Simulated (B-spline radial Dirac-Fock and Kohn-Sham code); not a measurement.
# Binding energies of Mt¹⁸⁺ at several levels of theory

System: Mt¹⁸⁺, configuration [Rn] 5f5 (tabulated as the ground configuration, which this calculation does not bear out).

The density-functional columns are spherical, spin-unpolarised Dirac-Kohn-Sham results without Breit or QED terms: −ε is minus the orbital energy of the initial state and ΔSCF the difference of two total energies. The reference in the last column comes from Dirac-Fock ΔSCF + Breit + QED. All numbers are from a radial B-spline solver, in eV; a selection of levels is shown. For the 1s level of heavy atoms much of the gap between ΔSCF and the reference is the Breit and QED part, -1366.1 eV here; for other levels the error of the functional can be larger.

```csv
level,LDA −ε,LDA ΔSCF,Dirac-Fock
K,178074.1,179136.8,177742.2
L1,36037.0,36255.1,36219.0
L2,35091.9,35385.6,35152.1
L3,25808.1,26006.1,25978.5
M1,9889.3,9961.2,10038.1
M2,9427.7,9506.5,9539.5
M3,7197.1,7260.3,7319.8
M4,6467.5,6543.0,6562.7
M5,6072.9,6143.9,6173.8
N1,3073.8,3109.0,3170.0
N2,2850.0,2885.8,2931.3
N3,2219.0,2250.3,2299.0
N4,1868.0,1900.0,1930.6
N5,1762.8,1793.8,1825.1
N6,1302.1,1335.5,1340.5
N7,1271.4,1304.2,1310.6
O1,1070.4,1090.8,1114.2
O2,970.9,991.1,1006.3
O3,786.3,804.4,823.9
O4,638.3,655.7,660.7
O5,610.1,627.1,632.6
"O6,7",428.1,443.8,441.6
P1,459.9,472.4,475.9
P2,419.2,431.3,428.4
P3,363.4,374.1,371.8
```
